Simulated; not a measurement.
Basis-set extrapolation for C$_{2}$H$_{7}$BO$_{2}$Si (PBE0-D4/def2-TZVP geometry, frozen core). Multiplicity 1, RHF reference.

```tsv
	def2-TZVPP	def2-QZVPP
HF	-543.159926	-543.180266
MP2 correlation	-1.045940	-1.121461
CCSD(T) correlation	-1.130975	not run
```

Energies in hartree. Use E(X) = E(∞) + A·exp(−7.88·√X) for Hartree–Fock and E(X) = E(∞) + B·X^(−2.97) for correlation, with X = 3 and 4, and add CCSD(T) minus MP2 of the smaller set to the MP2 limit.

**Question.** What is the CCSD(T) energy at the basis-set limit?

**Answer.** HF limit: -543.180266 + (-0.020340) × 0.13774 = -543.18307. MP2 limit: -1.121461 + (-0.075521) × 0.74074 = -1.17740. Higher-order term: -1.130975 − (-1.045940) = -0.08503. Total: -544.44550 hartree, 405.9 kJ/mol below CCSD(T)/def2-TZVPP.

Wall-clock times of runs on this molecule (13 atoms): PBE0-D4/def2-TZVPP single point, 4.2 s; CCSD(T)/def2-TZVPP single point, 15 min. They ran on 4 threads of Arm Neoverse V1. The hosts were shared, and the program was a development build.
